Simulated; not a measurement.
Bk+, 96 electrons, occupied as [Rn] 5f9 7s1. Method: scalar-relativistic Kohn-Sham, exchange-only PBE, spin-polarised, spherical densities, point nucleus; open shells are filled with parallel spins first (spin-orbit coupling, left out, can overturn this in heavy ions); computed with a radial shooting solver on a logarithmic mesh with Libxc functionals.

X-ray form factor f0, the Fourier transform of the density (f0(0) = 96):

sin(theta)/lambda (1/angstrom)  f0 (electrons)
0.05                                    94.744
0.1                                     91.477
0.15                                    87.131
0.2                                     82.375
0.25                                    77.598
0.3                                     73.036
0.4                                     64.983
0.5                                     58.390
0.6                                     52.930
0.8                                     44.306
1                                       37.808
1.25                                    31.568
1.5                                     26.549
2                                       19.190

The calculation behind this took 0.51 s on one thread (processor not recorded).
